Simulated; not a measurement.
Species: Po X. Configuration: [Xe] 4f14 5d7 (the NIST ground configuration). Method: scalar-relativistic Kohn-Sham, r2SCAN, spin-polarised, spherical densities, finite nucleus; open shells are filled with parallel spins first (spin-orbit coupling, left out, can overturn this in heavy ions); meta-GGA in the generalised Kohn-Sham scheme; Fermi nuclear charge, rms radius 5.5628 fm; computed with a radial shooting solver on a logarithmic mesh with Libxc functionals.

Radial electron density D(r) = 4 pi r^2 rho(r):

```
   r/bohr * D(r) (the largest magnitude, 161, reaches the edge; | marks zero)
0.0005973 | *
 0.000784 |  *
 0.001037 |    *
 0.001362 |      *
 0.001787 |         *
 0.002365 |              *
 0.003104 |                   *
 0.004074 |                         *
  0.00539 |                               *
 0.007075 |                                     *
 0.009287 |                                       *
  0.01219 |                                       *
  0.01613 |                                    *
  0.02117 |                                   *
  0.02779 |                                        *
  0.03677 |                                                 *
  0.04826 |                                                      *
  0.06335 |                                                 *
  0.08382 |                                          *
     0.11 |                                               *
   0.1444 |                                                  *
   0.1911 |                                    *
   0.2508 |                             *
   0.3292 |                                  *
   0.4356 |                           *
   0.5717 |             *
   0.7504 |         *
   0.9929 |      *
    1.303 |  *
    1.711 |*
    2.263 *
    2.971 *
```

D(r) has 4 maxima, at r = 0.0101, 0.0479, 0.133, 0.340 bohr, and minima at 0.0199, 0.0852, 0.241 bohr, inside which lie 1.87, 10.93, 30.04 electrons.

Timing: the run behind this took 0.35 s (wall time) on one thread (processor not recorded).
